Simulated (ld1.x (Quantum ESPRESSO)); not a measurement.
The numbers below are computed, except where a source is named.
Hardness and transferability of assorted potentials

Generated with ld1.x 7.5 (TM, RRKJ, ultrasoft, PAW), atompaw 4.2 or ONCVPSP 4.0.1. The cutoff is in Ry: for ld1.x and atompaw files where the sum of valence levels is converged to 10 mRy in a Bessel basis, for ONCV files where the hardest occupied wave has 1 mHa per electron of residual kinetic energy. The error is the largest all-electron minus pseudo excitation energy over each file’s own test configurations (ionisations up to +4, promotions, holes and added fractions of an electron), all of which were solved. The labels leave out finer settings (local radius, basis sizes, second energies), which also bear on the numbers. Spin-polarised tests are not counted. The rows are a selection from randomly drawn settings: files with unsolved tests, undetermined cutoffs or missed reference levels are left out.

A true bound ghost makes a file unfit for plane-wave use even where its test errors are small: the radial tests pick states by their node count and pass the ghost by.

```csv
element,potential,cutoff (Ry),largest error (meV),bound ghosts
N,"RRKJ, PBE, non-relativistic, rc 0.75/1.65/1.80 (spd), local smoothed, core correction yes, reference 2s2 2p2.5",230,+1563,none
Ti,"TM, BP86, non-relativistic, rc 2.65/3.40/2.55 (spd), local d, core correction yes, reference 3d2 4s1.5 4p0",35,+94,"s, p"
Fe,"ultrasoft, revPBE, scalar-relativistic, rc 2.30/2.60/1.75 (spd), local smoothed, core correction yes, reference 3d6 4s0 4p0",35,-253,none
Mo,"TM, PBE, scalar-relativistic, rc 1.40/1.30/2.25/1.95 (spdf), local smoothed, core correction yes, reference 4s2 4p6 4d4 5s0 5p0",90,+126,none
At,"PAW, LDA (PZ), scalar-relativistic, rc 1.95/2.25/1.05 (spd), local smoothed, core correction yes, reference 5d10 6s2 6p5",100,-58,"s, p"
Np,"TM semilocal, Wu–Cohen, scalar-relativistic, rc 3.10/2.68/3.35/1.80 (spdf), local f, core correction no, reference 5f4 6p6 6d1 7s2 7p0",90,-47,none
```

**Question.** Fill in the row for Al: ultrasoft, PBEsol, scalar-relativistic, rc 1.80/2.75/2.50 (spd), local smoothed, core correction yes, reference 3s2 3p1.

**Answer.** cutoff 8 Ry, largest error -11 meV, bound ghosts: none.

Cost: 7 timed runs behind this took 0.6 to 3.2 s of wall time each (median 1.7 s), on one thread (processor not recorded).
